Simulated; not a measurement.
Species: CH₃AlNSi, SMILES `[C-]#[N+][Al-][SiH3]` (charge -1, multiplicity 3).

Give a relaxed geometry from B3LYP-D3(BJ)/def2-TZVPD.

One answer among several that fit: the end point of this relaxation (other conformers can exist; outside a Z-matrix the atoms follow the SMILES, hydrogens last).
Bond lengths (Å): C1–N2 1.172, N2–Al3 1.883, Al3–Si4 2.442, Si4–H5 1.506, Si4–H6 1.506, Si4–H7 1.500. Angles (°): C1–N2–Al3 176.1, N2–Al3–Si4 115.4, Al3–Si4–H5 118.1, Al3–Si4–H6 118.2, Al3–Si4–H7 109.2, H5–Si4–H6 102.0, H5–Si4–H7 103.8, H6–Si4–H7 103.7.
